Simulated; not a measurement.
Ds, configuration [Hg] 5f14 6p5.5 6d9 7s1.5 (fractional occupations, a model configuration).

All-electron calculation, Dirac Kohn-Sham, BLYP, spin-unpolarised, spherical densities, finite nucleus; open shells are shared between the two j in proportion to 2j + 1; Fermi nuclear charge, rms radius 6.05 fm (estimated from 0.836 A^(1/3) + 0.57 fm). Program: a radial shooting solver on a logarithmic mesh with Libxc functionals.

Energy parts (hartree):
total: -45062.7161
kinetic: 63030.6540
electron-nucleus: -123595.5826
Hartree: 16181.4119
exchange-correlation: -679.1994

Orbitals (lengths in bohr, moments of r in powers of bohr; <r^-3> diverges for s and p1/2):
| orbital | occ. | eigenvalue (hartree) | <r^-3> | <r^2> | <r^4> | <1/r> |
|---|---|---|---|---|---|---|
| 1s1/2 | 2 | -6695.965 | - | 0.0001504 | 7.020e-08 | 177.5 |
| 2s1/2 | 2 | -1348.127 | - | 0.002141 | 8.526e-06 | 47.26 |
| 2p1/2 | 2 | -1312.996 | - | 0.001388 | 4.480e-06 | 47.81 |
| 2p3/2 | 4 | -953.3493 | 69100 | 0.002537 | 0.00001273 | 28.14 |
| 3s1/2 | 2 | -359.0662 | - | 0.01411 | 0.0003064 | 16.64 |
| 3p1/2 | 2 | -341.8059 | - | 0.01234 | 0.0002477 | 16.67 |
| 3p3/2 | 4 | -255.2438 | 18610 | 0.01831 | 0.0005258 | 11.44 |
| 3d3/2 | 4 | -227.9847 | 3369 | 0.01342 | 0.0003175 | 11.34 |
| 3d5/2 | 6 | -212.8461 | 2277 | 0.01494 | 0.0003851 | 10.53 |
| 4s1/2 | 2 | -101.2409 | - | 0.06356 | 0.005782 | 7.087 |
| 4p1/2 | 2 | -92.81977 | - | 0.06174 | 0.005584 | 7.012 |
| 4p3/2 | 4 | -68.35278 | 5406 | 0.08600 | 0.01069 | 5.230 |
| 4d3/2 | 4 | -55.17725 | 953.8 | 0.08192 | 0.01020 | 5.062 |
| 4d5/2 | 6 | -51.14741 | 622.0 | 0.08889 | 0.01195 | 4.773 |
| 4f5/2 | 6 | -33.83269 | 168.1 | 0.07670 | 0.009957 | 4.557 |
| 4f7/2 | 8 | -32.65659 | 152.8 | 0.07978 | 0.01072 | 4.449 |
| 5s1/2 | 2 | -25.58731 | - | 0.2480 | 0.08542 | 3.266 |
| 5p1/2 | 2 | -21.86224 | - | 0.2580 | 0.09389 | 3.164 |
| 5p3/2 | 4 | -14.96843 | 1515 | 0.3571 | 0.1798 | 2.472 |
| 5d3/2 | 4 | -9.52645 | 239.3 | 0.4075 | 0.2439 | 2.266 |
| 5d5/2 | 6 | -8.53990 | 152.6 | 0.4435 | 0.2894 | 2.146 |
| 6s1/2 | 2 | -4.36459 | - | 1.063 | 1.593 | 1.431 |
| 6p1/2 | 1.83333 | -3.06641 | - | 1.232 | 2.196 | 1.316 |
| 5f5/2 | 6 | -2.19477 | 29.31 | 0.6461 | 0.7154 | 1.753 |
| 5f7/2 | 8 | -1.99729 | 26.08 | 0.6792 | 0.7959 | 1.707 |
| 6p3/2 | 3.66667 | -1.71134 | 275.4 | 1.874 | 5.198 | 1.015 |
| 7s1/2 | 1.5 | -0.30390 | - | 7.893 | 100.3 | 0.4873 |
| 6d3/2 | 3.6 | -0.29473 | 24.11 | 3.824 | 27.31 | 0.7252 |
| 6d5/2 | 5.4 | -0.20160 | 13.64 | 4.694 | 43.73 | 0.6598 |

The highest occupied level is 6d5/2 at -5.486 eV. Summed over all electrons, <r^2> = 81.09 bohr^2, which gives a Langevin (diamagnetic) susceptibility term of -64.2 x 10^-6 cm^3/mol. The density falls to 0.001 e/bohr^3 at r = 4.47 bohr.

Run on one thread of a shared host, so times are rough (Arm Neoverse V2): 0.2 s of CPU time, 0.2 s wall, 15 iterations on 2440 mesh points.
